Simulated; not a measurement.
C12H10Cl2Si, SMILES `Cl[Si](Cl)(c1ccccc1)c1ccccc1` at its PBE0-D4/def2-TZVP geometry, where that method's forces vanish. Charge 0, multiplicity 1.

```
atom   x (Å)   y (Å)   z (Å)
 Cl1   2.444   1.144  -1.903
 Si2   0.707   0.133  -1.472
 Cl3   0.056  -0.728  -3.221
  C4  -0.570   1.325  -0.856
  C5  -1.926   1.125  -1.120
  C6  -2.883   1.976  -0.590
  C7  -2.496   3.040   0.213
  C8  -1.152   3.252   0.483
  C9  -0.196   2.400  -0.047
 C10   1.085  -1.204  -0.247
 C11   2.074  -2.156  -0.500
 C12   2.343  -3.155   0.419
 C13   1.627  -3.216   1.607
 C14   0.643  -2.277   1.873
 C15   0.373  -1.276   0.950
 H16  -2.236   0.301  -1.754
 H17  -3.932   1.812  -0.807
 H18  -3.244   3.707   0.625
 H19  -0.847   4.085   1.105
 H20   0.853   2.579   0.163
 H21   2.640  -2.116  -1.425
 H22   3.113  -3.889   0.211
 H23   1.839  -3.998   2.328
 H24   0.084  -2.322   2.800
 H25  -0.397  -0.544   1.166
```

(1) For each bond, give half the difference of the two atoms' forces along it (eV/Å; positive pushes the atoms apart) under PBE-D4, r2SCAN-D4, B3LYP-D4, ωB97M-V in def2-TZVPP. (An estimate is asked.)

Results:

(1) Computed: 
```
   bond  length (Å)  PBE-D4  r2SCAN-D4  B3LYP-D4  ωB97M-V
Cl1–Si2       2.055    0.18       0.06      0.16     0.04
Si2–Cl3       2.055    0.18       0.06      0.16     0.04
Si2–C10       1.852   -0.14      -0.10     -0.11    -0.04
  C4–C5       1.395    0.13       0.12      0.09     0.03
 C5–H16       1.085    0.00      -0.09     -0.15    -0.08
  C7–C8       1.387    0.11       0.09      0.11     0.05
 C7–H18       1.084    0.00      -0.09     -0.15    -0.09
 C8–H19       1.084    0.01      -0.09     -0.14    -0.10
 C9–H20       1.085    0.00      -0.09     -0.15    -0.07
C10–C15       1.395    0.13       0.11      0.09     0.00
C12–C13       1.389    0.10       0.09      0.11     0.06
C12–H22       1.084    0.01      -0.09     -0.14    -0.10
C14–C15       1.387    0.10       0.06      0.09     0.08
C15–H25       1.085    0.00      -0.08     -0.15    -0.07
```

B3LYP here is the variant with VWN-RPA as its local correlation; programs differ in this.

Wall-clock times of runs on this molecule (25 atoms): PBE-D4/def2-TZVPP single point, 2.7 s; PBE0-D4/def2-TZVPP single point, 2.7 s; B3LYP-D4/def2-TZVPP single point, 3.1 s; B97M-V/def2-TZVPP single point, 3.4 s; wB97M-V/def2-TZVPP single point, 5 s; PBE0-D4/def2-TZVP relaxation, 25 s. They ran on one NVIDIA H100 GPU, with 11 threads of AMD EPYC 7R13. The hosts were shared, and the program was a development build.
